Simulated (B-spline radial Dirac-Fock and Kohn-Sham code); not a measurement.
**How the binding energies of At⁴⁶⁺ add up**

System: astatine as At⁴⁶⁺ in the configuration [Kr] 4d3; nuclear rms radius 5.5391 fm (A = 210).

Input file task.json (cfg lists n, l and occupation; rrms is the nuclear radius in fm):

```json
{"items": [{
  "Z": 85,
  "q": 46,
  "cfg": [[1, 0, 2], [2, 0, 2], [2, 1, 6], [3, 0, 2], [3, 1, 6], [3, 2, 10], [4, 0, 2], [4, 1, 6], [4, 2, 3]],
  "A": 210,
  "rrms": 5.5391,
  "do": ["binding"]
}]}
```

Run with: `python xray_run.py task.json out`

Model: relaxed Dirac-Fock hole states (ΔSCF) with Breit and QED corrections and a finite nucleus. Program: a radial B-spline solver. The model has no electron correlation. Energies are counted from the vacuum level.

All terms are in eV, carry their sign (relaxation lowers the binding energy) and add up to the binding energy; ⟨r⟩ is the mean radius of the orbital in the initial state.

```
subshell  −ε (Koopmans)  relaxation    Gaunt  retardation  self-energy  vacuum polarisation  binding energy  ⟨r⟩ (bohr)
       K        98648.7      -64.69  -406.51        39.00      -249.52                55.87         98022.9       0.015
      L1        19890.5      -26.70   -48.54         3.76       -38.78                 8.26         19788.5       0.064
      L2        19186.1      -31.67   -80.98         8.15        -2.02                 0.69         19080.2       0.052
      L3        16580.6      -27.24   -53.66        12.05        -3.35                -0.27         16508.1       0.061
      M1         6565.9       -6.87   -10.24         0.83        -9.29                 1.95          6542.3       0.163
      M2         6254.2       -7.79   -16.78         1.50        -0.70                 0.18          6230.6       0.154
      M3         5643.3       -6.49   -10.97         2.56        -0.90                -0.08          5627.4       0.170
      M4         5148.6       -8.56    -7.72         0.73         0.63                -0.09          5133.6       0.147
      M5         5020.8       -8.01    -5.55         0.80         0.30                -0.09          5008.2       0.152
      N1         2989.9       -1.02    -3.28         0.33        -2.93                 0.62          2983.6       0.332
      N2         2844.0       -1.14    -5.20         0.52        -0.21                 0.06          2838.1       0.329
      N3         2650.4       -0.94    -3.42         0.88        -0.28                -0.03          2646.6       0.352
    N4,5         2418.8       -1.03    -1.86         0.33         0.13                -0.03          2416.3       0.347
```

For the deepest level, K (1s), the Breit terms make up -0.375 % of the binding energy, QED -0.198 % and orbital relaxation -0.066 %.

Spin-orbit splittings: 2p 2572.1 eV, 3p 603.2 eV, 3d 125.4 eV, 4p 191.4 eV.

Going to the tabulated ground configuration of the next ion removes an electron from N4,5 (4d), computed at 2416.3 eV. NIST lists 2439 ± 4 eV as the ionisation energy of this species (theoretical), +22.66 eV from the computed value. Where a p, d or f shell is open in either ion the computed value averages over both j values and all terms, while the table refers to the lowest levels; that difference holds spin-orbit splitting (largest in heavy or highly charged ions), term energies where several electrons share open shells, and correlation, and it can reach 10 % or more.
